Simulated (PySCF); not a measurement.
Several species in one continuum solvent.

Level: CAM-B3LYP/def2-SVPD in PySCF, non-relativistic, each on one gas-phase PBE0-D3(BJ)/def2-SVP geometry that isn't relaxed in the solvent. The solvent is an IEF-PCM continuum (van der Waals radii × 1.2). The model holds no explicit solvent molecules, cavitation or dispersion.

Task: Order them by E(solvent) − E(gas) in chloroform (ε = 4.711), most negative first (kcal/mol).
A. `[F:1][C:2]([F:3])([F:4])[SiH2:5][SH:6]` with C2–Si5–S6–H -62°
B. `[CH2:1]=[CH:2][C@@H:3]([CH3:4])[OH:5]` with C1–C2–C3–C4 -133°, C2–C3–O5–H -63°
C. `[CH3:1][c:2]1[cH:3][cH:4][c:5]([SH:6])[cH:7][cH:8]1` with C4–C5–S6–H 0° (p-toluenethiol)

Result: B (-3.6), C (-3.1), A (-2.4).

```tsv
SMILES	charge	ΔE (kcal/mol)	polarisation term (kcal/mol)	HOMO shift (eV)	dipole gas (D)	dipole solvent (D)	atoms	lowest singlet, gas (eV)	lowest singlet, solvent (eV)
C=C[C@@H](C)O	0	-3.6	-3.9	+0.07	1.62	1.98	13	7.14	7.08
Cc1ccc(S)cc1	0	-3.1	-3.5	-0.01	1.51	1.90	16	4.88	4.91
FC(F)(F)[SiH2]S	0	-2.4	-2.7	+0.18	1.82	2.11	9	6.24	6.39
```

The polarisation term is half the interaction of the solute with the induced surface charges. Singlets are vertical TDDFT energies (frozen core, non-equilibrium response), the lowest in each medium.

Timing: 6 timed runs behind this (TDDFT CAM-B3LYP/def2-SVPD; inputs of 9 to 16 atoms) took 32 to 83 s of wall time each (median 42 s), on one thread of Arm Neoverse N1 (where recorded). Some hosts were shared with other jobs.
